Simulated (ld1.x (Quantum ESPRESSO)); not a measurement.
PBE PAW dataset for gadolinium, fully relativistic all-electron reference.

The input file (ld1.x (Quantum ESPRESSO) 7.5):

```
&input
   title='Gd', zed=64., rel=2, dft='PBE', iswitch=3,
   config='[Xe] 4f7 5d0 6s0 6p0', rel_dist='average',
   nld=7, rlderiv=3.15, eminld=-7.0, emaxld=5.0, deld=0.02
 /
 &inputp
   pseudotype=3, lpaw=.true., tm=.true., lloc=-1, rcloc=2.50,
   nlcc=.true., new_core_ps=.true., rcore=0.90,
   which_augfun='PSQ', rmatch_augfun_nc=.true.,
   file_pseudopw='Gd.UPF', file_wfcaegen='ae.wfc', file_wfcncgen='nc.wfc', file_beta='beta', file_chi='chi', file_wfcusgen='us.wfc'
 /
8
5S  1  0   2.00   0.00  1.65  2.15  0.0
6S  2  0   0.00   0.00  1.65  2.15  0.0
5P  2  1   6.00   0.00  2.70  2.90  0.0
6P  3  1   0.00   0.00  2.70  2.90  0.0
5D  3  2   0.00   0.00  1.95  2.35  0.0
5D  3  2   0.00   1.35  1.95  2.35  0.0
4F  4  3   7.00   0.00  1.10  1.45  0.0
4F  4  3   0.00  -1.40  1.10  1.45  0.0
 &test
   configts(1)='4f7 5s2 5p6 5d0 6s0 6p0'
 /
```

Command:

```bash
ld1.x < Gd.in > Gd.out
```

The program printed (shortened: banner, matrices, multipoles, cross overlaps and the repeated all-electron block are left out):

```
Program LD1 v.7.5
     --------------------------- All-electron run ----------------------------

     Gd
     dirac relativistic calculation

     atomic number is 64.00
     dft =PBE   lsd =0 sic =0 latt =0  beta=0.20 tr2=1.0E-14
     Exchange-correlation= PBE
                           (   1   4   3   4   0   0   0)
     mesh =1263 r(mesh) = 101.10069 a.u. xmin = -7.00 dx = 0.01250
     1 Ry =  13.60569312 eV, c = 137.03599908

     n l j   nl                  e(Ry)          e(Ha)          e(eV)
     Spin orbit split results
     1 0 0.5 1S 1( 2.00)     -3680.6123     -1840.3062    -50077.2816
     2 0 0.5 2S 1( 2.00)      -608.9485      -304.4742     -8285.1659
     2 1 0.5 2P 1( 2.00)      -578.2685      -289.1342     -7867.7434
     2 1 1.5 2P 1( 4.00)      -527.1217      -263.5609     -7171.8562
     3 0 0.5 3S 1( 2.00)      -136.4256       -68.2128     -1856.1648
     3 1 0.5 3P 1( 2.00)      -123.1421       -61.5710     -1675.4336
     3 1 1.5 3P 1( 4.00)      -112.6495       -56.3248     -1532.6750
     4 0 0.5 4S 1( 2.00)       -28.9489       -14.4745      -393.8699
     4 1 0.5 4P 1( 2.00)       -23.7786       -11.8893      -323.5240
     4 1 1.5 4P 1( 4.00)       -21.4442       -10.7221      -291.7625
     3 2 1.5 3D 1( 4.00)       -89.7351       -44.8676     -1220.9087
     3 2 2.5 3D 1( 6.00)       -87.4493       -43.7247     -1189.8087
     5 0 0.5 5S 1( 2.00)        -5.4812        -2.7406       -74.5755
     5 1 0.5 5P 1( 2.00)        -4.0418        -2.0209       -54.9919
     5 1 1.5 5P 1( 4.00)        -3.7101        -1.8550       -50.4779
     4 2 1.5 4D 1( 4.00)       -12.9317        -6.4658      -175.9445
     4 2 2.5 4D 1( 6.00)       -12.5097        -6.2548      -170.2030
     4 3 2.5 4F 1( 3.00)        -2.5052        -1.2526       -34.0856
     4 3 3.5 4F 1( 4.00)        -2.4492        -1.2246       -33.3230
     5 2 1.5 5D 1( 0.00)        -1.8324        -0.9162       -24.9315
     5 2 2.5 5D 1( 0.00)        -1.8000        -0.9000       -24.4903
     6 0 0.5 6S 1( 0.00)        -1.6551        -0.8275       -22.5183
     6 1 0.5 6P 1( 0.00)        -1.3022        -0.6511       -17.7173
     6 1 1.5 6P 1( 0.00)        -1.2422        -0.6211       -16.9004
     Averaged results
     1 0     1S 1( 2.00)     -3680.6123     -1840.3062    -50077.2816
     2 0     2S 1( 2.00)      -608.9485      -304.4742     -8285.1659
     2 1     2P 1( 6.00)      -544.1706      -272.0853     -7403.8186
     3 0     3S 1( 2.00)      -136.4256       -68.2128     -1856.1648
     3 1     3P 1( 6.00)      -116.1471       -58.0735     -1580.2612
     4 0     4S 1( 2.00)       -28.9489       -14.4745      -393.8699
     4 1     4P 1( 6.00)       -22.2223       -11.1111      -302.3497
     3 2     3D 1(10.00)       -88.3636       -44.1818     -1202.2487
     5 0     5S 1( 2.00)        -5.4812        -2.7406       -74.5755
     5 1     5P 1( 6.00)        -3.8207        -1.9103       -51.9826
     4 2     4D 1(10.00)       -12.6785        -6.3392      -172.4996
     4 3     4F 1( 7.00)        -2.4732        -1.2366       -33.6498
     5 2     5D 1( 0.00)        -1.8130        -0.9065       -24.6668
     6 0     6S 1( 0.00)        -1.6551        -0.8275       -22.5183
     6 1     6P 1( 0.00)        -1.2622        -0.6311       -17.1727

     final scf error:  7.7E-15 reached in  32 iterations

     Etot =  -22557.364005 Ry,  -11278.682003 Ha, -306908.572321 eV

     Ekin =   24602.315382 Ry,   12301.157691 Ha,  334731.553204 eV
     Encl =  -55304.961266 Ry,  -27652.480633 Ha, -752462.331167 eV
     Eh   =    8643.616874 Ry,    4321.808437 Ha,  117602.398665 eV
     Exc  =    -498.334996 Ry,    -249.167498 Ha,   -6780.193023 eV

     normalization and overlap integrals

     s(1S/1S) =  1.000000  <r> =   0.0219  <r2> =    0.0007  r(max) =   0.0140
     s(2S/2S) =  1.000000  <r> =   0.0927  <r2> =    0.0102  r(max) =   0.0794
     s(2P/2P) =  1.000000  <r> =   0.0775  <r2> =    0.0074  r(max) =   0.0603
     s(2P/2P) =  1.000000  <r> =   0.0843  <r2> =    0.0087  r(max) =   0.0658
     s(3S/3S) =  1.000000  <r> =   0.2439  <r2> =    0.0681  r(max) =   0.2239
     s(3P/3P) =  1.000000  <r> =   0.2336  <r2> =    0.0635  r(max) =   0.2130
     s(3P/3P) =  1.000000  <r> =   0.2467  <r2> =    0.0706  r(max) =   0.2239
     s(4S/4S) =  1.000000  <r> =   0.5528  <r2> =    0.3451  r(max) =   0.5174
     s(4P/4P) =  1.000000  <r> =   0.5648  <r2> =    0.3631  r(max) =   0.5174
     s(4P/4P) =  1.000000  <r> =   0.5943  <r2> =    0.4018  r(max) =   0.5440
     s(3D/3D) =  1.000000  <r> =   0.2187  <r2> =    0.0563  r(max) =   0.1788
     s(3D/3D) =  1.000000  <r> =   0.2228  <r2> =    0.0583  r(max) =   0.1811
     s(5S/5S) =  1.000000  <r> =   1.3240  <r2> =    1.9677  r(max) =   1.1956
     s(5P/5P) =  1.000000  <r> =   1.4704  <r2> =    2.4425  r(max) =   1.3049
     s(5P/5P) =  1.000000  <r> =   1.5552  <r2> =    2.7313  r(max) =   1.3718
     s(4D/4D) =  1.000000  <r> =   0.6301  <r2> =    0.4607  r(max) =   0.5577
     s(4D/4D) =  1.000000  <r> =   0.6405  <r2> =    0.4760  r(max) =   0.5647
     s(4F/4F) =  1.000000  <r> =   0.8457  <r2> =    0.9236  r(max) =   0.5647
     s(4F/4F) =  1.000000  <r> =   0.8567  <r2> =    0.9492  r(max) =   0.5718
     s(5D/5D) =  1.000000  <r> =   2.1409  <r2> =    5.2629  r(max) =   1.7836
     s(5D/5D) =  1.000000  <r> =   2.1767  <r2> =    5.4366  r(max) =   1.8060
     s(6S/6S) =  1.000000  <r> =   3.1039  <r2> =   10.7104  r(max) =   2.8680
     s(6P/6P) =  1.000000  <r> =   3.5495  <r2> =   14.0415  r(max) =   3.2908
     s(6P/6P) =  1.000000  <r> =   3.6950  <r2> =   15.2188  r(max) =   3.4165

     ------------------------ End of All-electron run ------------------------

     --------------------- Generating PAW atomic setup --------------------

      Generating local potential from pseudized AE potential:
      Matching radius rcloc =   2.5000

      Local pseudo, rcloc= 2.500 Estimated cut-off energy=     3.65 Ry

      Computing core charge for nlcc:

       r > 0.91 : true rho core
      Core charge pseudized with two Bessel functions
      Integrated core pseudo-charge :  23.36

     Fully relativistic calculation: |psi|^2

     Wfc 5S LC norm =  0.99972594 SC norm =  0.00027404 missing  0.00000001
     Speed at rcutus      0.524 a.u.,  v/c =  0.003821,  (v/c)^2 = -0.00001460

     Wfc 6S LC norm =  0.99994059 SC norm =  0.00005685 missing  0.00000256
     Speed at rcutus      0.689 a.u.,  v/c =  0.005029,  (v/c)^2 =  0.00002529

     Wfc 5P LC norm =  0.99977844 SC norm =  0.00022153 missing  0.00000003
     Speed at rcutus      0.234 a.u.,  v/c =  0.001709,  (v/c)^2 = -0.00000292

     Wfc 5P LC norm =  0.99980065 SC norm =  0.00019923 missing  0.00000012
     Speed at rcutus      0.254 a.u.,  v/c =  0.001851,  (v/c)^2 = -0.00000343

     Wfc 6P LC norm =  0.99995232 SC norm =  0.00004726 missing  0.00000042
     Speed at rcutus      0.646 a.u.,  v/c =  0.004714,  (v/c)^2 =  0.00002223

     Wfc 6P LC norm =  0.99995495 SC norm =  0.00004045 missing  0.00000461
     Speed at rcutus      0.620 a.u.,  v/c =  0.004523,  (v/c)^2 =  0.00002046

     Wfc 5D LC norm =  0.99989617 SC norm =  0.00010373 missing  0.00000010
     Speed at rcutus      0.743 a.u.,  v/c =  0.005421,  (v/c)^2 =  0.00002938

     Wfc 5D LC norm =  0.99989946 SC norm =  0.00009874 missing  0.00000180
     Speed at rcutus      0.759 a.u.,  v/c =  0.005540,  (v/c)^2 =  0.00003069

     Wfc 4F LC norm =  0.99945851 SC norm =  0.00054149 missing  0.00000000
     Speed at rcutus      1.043 a.u.,  v/c =  0.007615,  (v/c)^2 =  0.00005798

     Wfc 4F LC norm =  0.99946837 SC norm =  0.00053160 missing  0.00000003
     Speed at rcutus      1.066 a.u.,  v/c =  0.007778,  (v/c)^2 =  0.00006049
      Wfc-us  5S rcutus= 2.151  Estimated cut-off energy=    12.02 Ry
      Wfc-us  6S rcutus= 2.151  Estimated cut-off energy=    24.48 Ry
      Wfc-us  5P rcutus= 2.904  Estimated cut-off energy=    10.64 Ry
      Wfc-us  5P rcutus= 2.904  Estimated cut-off energy=    10.53 Ry
      Wfc-us  6P rcutus= 2.904  Estimated cut-off energy=     8.42 Ry
      Wfc-us  6P rcutus= 2.904  Estimated cut-off energy=     8.23 Ry
      Wfc-us  5D rcutus= 2.378  Estimated cut-off energy=    20.40 Ry
      Wfc-us  5D rcutus= 2.378  Estimated cut-off energy=    20.35 Ry
      Wfc-us  5D rcutus= 2.378  Estimated cut-off energy=    37.21 Ry
      Wfc-us  5D rcutus= 2.378  Estimated cut-off energy=    36.93 Ry
      Wfc-us  4F rcutus= 1.442  Estimated cut-off energy=    76.89 Ry
      Wfc-us  4F rcutus= 1.442  Estimated cut-off energy=    76.82 Ry
      Wfc-us  4F rcutus= 1.442  Estimated cut-off energy=   114.93 Ry
      Wfc-us  4F rcutus= 1.442  Estimated cut-off energy=   111.52 Ry

     Required augmentation: PSQ   radius:    2.900000
      Problem with multipole  9  2:  9  2 l3=  4     -0.0000209

     Q pseudized with Bessel functions
     Expected ecutrho=     496.8704 due to l1=  3   l2=  3

     Estimated PAW energy = -682.730092 Ryd

     ------------------- End of pseudopotential generation -------------------

     Computing logarithmic derivative in   3.14995
     Computing logarithmic derivative in   3.14995
     Computing the partial wave expansion
     R is outside the sphere for l=    0 j= 0.50
     R is outside the sphere for l=    0 j= 0.50
     R is outside the sphere for l=    1 j= 0.50
     R is outside the sphere for l=    1 j= 0.50
     R is outside the sphere for l=    1 j= 1.50
     R is outside the sphere for l=    1 j= 1.50
     R is outside the sphere for l=    2 j= 1.50
     R is outside the sphere for l=    2 j= 1.50
     R is outside the sphere for l=    2 j= 2.50
     R is outside the sphere for l=    2 j= 2.50
     R is outside the sphere for l=    3 j= 2.50
     R is outside the sphere for l=    3 j= 2.50
     R is outside the sphere for l=    3 j= 3.50
     R is outside the sphere for l=    3 j= 3.50

     ---------------------- Testing the pseudopotential ----------------------

     Gd
     dirac relativistic calculation

     atomic number is 64.00   valence charge is 18.00
     dft = SLA  PW   PBX  PBC   lsd =0 sic =0 latt =0  beta=0.20 tr2=1.0E-14
     mesh =1263 r(mesh) = 101.10069 xmin = -7.00 dx = 0.01250

     n l  j  nl             e AE (Ry)       e PS (Ry)    De AE-PS (Ry)
     4 3 2.5 4F   1( 3.00)       -2.50524       -2.50524       -0.00000
     4 3 3.5 4F   1( 4.00)       -2.44920       -2.44920       -0.00000
     1 0 0.5 5S   1( 2.00)       -5.48120       -5.48119       -0.00000
     2 1 0.5 5P   1( 2.00)       -4.04183       -4.04183       -0.00000
     2 1 1.5 5P   1( 4.00)       -3.71006       -3.71006       -0.00000
     3 2 1.5 5D   1( 0.00)       -1.83243       -1.83243       -0.00000
     3 2 2.5 5D   1( 0.00)       -1.80001       -1.80001        0.00000
     2 0 0.5 6S   1( 0.00)       -1.65507       -1.65507        0.00000
     3 1 0.5 6P   1( 0.00)       -1.30220       -1.30219       -0.00000
     3 1 1.5 6P   1( 0.00)       -1.24215       -1.24216        0.00000

     eps = 4.7E-16  iter =  4

     Etot =  -22557.364005 Ry,  -11278.682003 Ha, -306908.572321 eV
     Etotps =  -682.730091 Ry,    -341.365045 Ha,   -9289.016102 eV

     Ekin =     423.485644 Ry,     211.742822 Ha,    5761.815713 eV
     Encl =    -781.549207 Ry,    -390.774603 Ha,  -10633.518667 eV
     Ehrt =     173.668470 Ry,      86.834235 Ha,    2362.879905 eV
     Ecxc =    -498.334998 Ry,    -249.167499 Ha,   -6780.193053 eV
     (Ecc =     -80.253457 Ry,     -40.126728 Ha,   -1091.903905 eV)

     ---------------------- End of pseudopotential test ----------------------
```

Generation and configuration tests took about 4 s on one core of a shared server CPU.

Transferability test of the new file with ld1.x, input:

```
&input
   title='Gd', zed=64., rel=2, dft='PBE', iswitch=2,
   config='[Xe] 4f7 5d0 6s0 6p0', rel_dist='average'
 /
 &test
   file_pseudo='Gd.UPF', nconf=8,
   configts(1)='4f7 5s2 5p6 5d0 6s0 6p0',
   configts(2)='4f7 5s2 5p6 5d1 6s2 6p0',
   configts(3)='4f7 5s2 5p6 5d1 6s1 6p0',
   configts(4)='4f7 5s2 5p6 5d1 6s0 6p0',
   configts(5)='4f7 5s2 5p6 5d1 6s0 6p2',
   configts(6)='4f6 5s2 5p6 5d1 6s2 6p0',
   configts(7)='4f7 5s2 5p5 5d1 6s2 6p0',
   configts(8)='4f7 5s2 5p6 5d2 6s1 6p0'
 /
```

```bash
ld1.x < Gd.test.in > Gd.test.out
```

Pseudopotential blocks of its output, shortened (energy terms left out; the distinct warnings before each block abridged to one line each):

```
     ---------------------- Testing the pseudopotential ----------------------

     n l  j  nl             e AE (Ry)       e PS (Ry)    De AE-PS (Ry)
     4 3 2.5 4F   1( 3.00)       -2.50524       -2.50524       -0.00000
     4 3 3.5 4F   1( 4.00)       -2.44920       -2.44920       -0.00000
     1 0 0.5 5S   1( 2.00)       -5.48120       -5.48119       -0.00000
     2 1 0.5 5P   1( 2.00)       -4.04183       -4.04183       -0.00000
     2 1 1.5 5P   1( 4.00)       -3.71006       -3.71006       -0.00000
     3 2 1.5 5D   1( 0.00)       -1.83243       -1.83243       -0.00000
     3 2 2.5 5D   1( 0.00)       -1.80001       -1.80001        0.00000
     2 0 0.5 6S   1( 0.00)       -1.65507       -1.65507        0.00000
     3 1 0.5 6P   1( 0.00)       -1.30220       -1.30219       -0.00000
     3 1 1.5 6P   1( 0.00)       -1.24215       -1.24216        0.00000

     eps = 4.4E-16  iter =  4

     Etot =  -22557.364005 Ry,  -11278.682003 Ha, -306908.572321 eV
     Etotps =  -682.730091 Ry,    -341.365045 Ha,   -9289.016102 eV

     ---------------------- End of pseudopotential test ----------------------

          Warning: n=4, l=3 expected 0 nodes, found 1
     ---------------------- Testing the pseudopotential ----------------------

     n l  j  nl             e AE (Ry)       e PS (Ry)    De AE-PS (Ry)
     4 3 2.5 4F   1( 3.00)       -0.66913       -0.66751       -0.00161
     4 3 3.5 4F   1( 4.00)       -0.61360       -0.61202       -0.00158
     1 0 0.5 5S   1( 2.00)       -3.64966       -3.64972        0.00006
     2 1 0.5 5P   1( 2.00)       -2.22855       -2.22809       -0.00046
     2 1 1.5 5P   1( 4.00)       -1.90899       -1.90881       -0.00019
     3 2 1.5 5D   1( 0.40)       -0.19806       -0.19863        0.00058
     3 2 2.5 5D   1( 0.60)       -0.17842       -0.17902        0.00061
     2 0 0.5 6S   1( 2.00)       -0.30325       -0.30350        0.00025
     3 1 0.5 6P   1( 0.00)       -0.11057       -0.11134        0.00077
     3 1 1.5 6P   1( 0.00)       -0.09303       -0.09358        0.00055

     eps = 4.1E-15  iter = 24

     Etot =  -22560.198753 Ry,  -11280.099376 Ha, -306947.141025 eV
     Etotps =  -685.565855 Ry,    -342.782927 Ha,   -9327.598638 eV
     dEtot_ae =      -2.834747 Ry
     dEtot_ps =      -2.835764 Ry,   Delta E=       0.001017 Ry

     ---------------------- End of pseudopotential test ----------------------

          ---------------------- Testing the pseudopotential ----------------------

     n l  j  nl             e AE (Ry)       e PS (Ry)    De AE-PS (Ry)
     4 3 2.5 4F   1( 3.00)       -1.13435       -1.13324       -0.00112
     4 3 3.5 4F   1( 4.00)       -1.07878       -1.07769       -0.00109
     1 0 0.5 5S   1( 2.00)       -4.11530       -4.11550        0.00020
     2 1 0.5 5P   1( 2.00)       -2.69390       -2.69361       -0.00029
     2 1 1.5 5P   1( 4.00)       -2.37389       -2.37388       -0.00001
     3 2 1.5 5D   1( 0.40)       -0.63121       -0.63194        0.00073
     3 2 2.5 5D   1( 0.60)       -0.60823       -0.60899        0.00076
     2 0 0.5 6S   1( 1.00)       -0.68157       -0.68204        0.00048
     3 1 0.5 6P   1( 0.00)       -0.44187       -0.44291        0.00103
     3 1 1.5 6P   1( 0.00)       -0.41294       -0.41377        0.00083

     eps = 8.7E-16  iter = 20

     Etot =  -22559.710299 Ry,  -11279.855150 Ha, -306940.495273 eV
     Etotps =  -685.077020 Ry,    -342.538510 Ha,   -9320.947706 eV
     dEtot_ae =      -2.346294 Ry
     dEtot_ps =      -2.346930 Ry,   Delta E=       0.000636 Ry

     ---------------------- End of pseudopotential test ----------------------

          ---------------------- Testing the pseudopotential ----------------------

     n l  j  nl             e AE (Ry)       e PS (Ry)    De AE-PS (Ry)
     4 3 2.5 4F   1( 3.00)       -1.68045       -1.67961       -0.00084
     4 3 3.5 4F   1( 4.00)       -1.62478       -1.62395       -0.00083
     1 0 0.5 5S   1( 2.00)       -4.66153       -4.66145       -0.00007
     2 1 0.5 5P   1( 2.00)       -3.23770       -3.23721       -0.00049
     2 1 1.5 5P   1( 4.00)       -2.91580       -2.91558       -0.00022
     3 2 1.5 5D   1( 0.40)       -1.13075       -1.13122        0.00047
     3 2 2.5 5D   1( 0.60)       -1.10435       -1.10485        0.00050
     2 0 0.5 6S   1( 0.00)       -1.10443       -1.10486        0.00043
     3 1 0.5 6P   1( 0.00)       -0.81781       -0.81860        0.00078
     3 1 1.5 6P   1( 0.00)       -0.77651       -0.77718        0.00067

     eps = 4.2E-15  iter = 14

     Etot =  -22558.821041 Ry,  -11279.410521 Ha, -306928.396302 eV
     Etotps =  -684.187276 Ry,    -342.093638 Ha,   -9308.842121 eV
     dEtot_ae =      -1.457036 Ry
     dEtot_ps =      -1.457186 Ry,   Delta E=       0.000150 Ry

     ---------------------- End of pseudopotential test ----------------------
```

The test run then stopped with an error in new_paw_hamiltonian: “negative rho”.
